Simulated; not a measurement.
Program: an electronic-structure code.

The input (input.yaml):

```yaml
accuracy: low
crystal:
  lattice:
    - [9.45, 0.0, 0.0]
    - [4.725, 6.682159, 0.0]
    - [0.0, 0.0, 16.454773]
  atoms:
    - { symbol: Mo, position: [0.0, 0.0, 0.0607726] }
    - { symbol: Mo, position: [0.3333333, 0.0, 0.0607726] }
    - { symbol: Mo, position: [0.6666667, 0.0, 0.0607726] }
    - { symbol: Mo, position: [0.0, 0.3333333, 0.0607726] }
    - { symbol: Mo, position: [0.3333333, 0.3333333, 0.0607726] }
    - { symbol: Mo, position: [0.6666667, 0.3333333, 0.0607726] }
    - { symbol: Mo, position: [0.0, 0.6666667, 0.0607726] }
    - { symbol: Mo, position: [0.3333333, 0.6666667, 0.0607726] }
    - { symbol: Mo, position: [0.6666667, 0.6666667, 0.0607726] }
    - { symbol: Mo, position: [-0.17556269, 0.33570488, 0.1942501] }
    - { symbol: Mo, position: [0.16114776, 0.33974913, 0.18180444] }
    - { symbol: Mo, position: [0.49182493, 0.33260858, 0.18823865] }
    - { symbol: Mo, position: [-0.17195985, 0.67682472, 0.18390773] }
    - { symbol: Mo, position: [0.15446534, 0.66910616, 0.19397144] }
    - { symbol: Mo, position: [0.50057268, 0.66825577, 0.19333583] }
    - { symbol: Mo, position: [-0.16789039, 1.00206001, 0.19557092] }
    - { symbol: Mo, position: [0.17250241, 1.00119182, 0.19053458] }
    - { symbol: Mo, position: [0.50041941, 1.00050242, 0.19985036] }
    - { symbol: Mo, position: [-0.00655285, 0.00879127, 0.33512173] }
    - { symbol: Mo, position: [0.3273364, -0.00325629, 0.32915542] }
    - { symbol: Mo, position: [0.6531094, 0.0138854, 0.32869661] }
    - { symbol: Mo, position: [-0.01491995, 0.33728616, 0.31436498] }
    - { symbol: Mo, position: [0.32723529, 0.34516633, 0.32937045] }
    - { symbol: Mo, position: [0.65035001, 0.33873413, 0.32783299] }
    - { symbol: Mo, position: [-0.00159761, 0.65986782, 0.33188839] }
    - { symbol: Mo, position: [0.33047346, 0.671797, 0.32800532] }
    - { symbol: Mo, position: [0.66298539, 0.67615461, 0.32639586] }
    - { symbol: Mo, position: [0.14647645, 0.69339627, 0.43700823] }
basis:
  ecutwfc: 420.0
kpoints:
  mp_grid: { grid: [2, 2, 1] }
hamiltonian:
  xc: pbe
  dispersion: d3bj
scf:
  occupations: { method: fermi_dirac, width: 0.15 }
  lower_state_search: "off"
  max_iter: 62
md:
  timestep: 3
  n_steps: 25
  ensemble: nve
  temperature: 1400.0
  initial_velocities: maxwell_boltzmann
  seed: 748718
  constraints: [{ sites: [0, 1, 2, 3, 4, 5, 6, 7, 8] }]
  dt: 0.5
```

Launched with:

```bash
$ dft run input.yaml --threads 4 --pin off --max-ram 10240MiB --backend cpu --events-out ev --progress --plain --runs-dir out
```

Task: What does the program answer?

Result: The program refused the input.

```
Error: YAML parse error: error: line 55 column 3: unknown field `dt`, expected one of timestep, n_steps, ensemble, temperature, temperature_schedule, friction, pressure, stress_2d, fix_cell, beads, quantum_up_to, nose_hoover, initial_velocities, initial_site_velocities, seed, constraints, density_extrapolation, masses
  --> <input>:55:3
   |
53 |   seed: 748718
54 |   constraints: [{ sites: [0, 1, 2, 3, 4, 5, 6, 7, 8] }]
55 |   dt: 0.5
   |   ^ unknown field `dt`, expected one of timestep, n_steps, ensemble, temperature, temperature_schedule, friction, pressure, stress_2d, fix_cell, beads, quantum_up_to, nose_hoover, initial_velocities, initial_site_velocities, seed, constraints, density_extrapolation, masses
56 | checkpoint: { write: ck, compress: false, write_wavefunctions: fals…
```

Timing: the PBE-D3(BJ) dynamics run behind this (28 atoms in its input) lasted 0.02 s of wall time on 4 threads of Arm Neoverse V1. The host was shared with other jobs. The program was a development build.
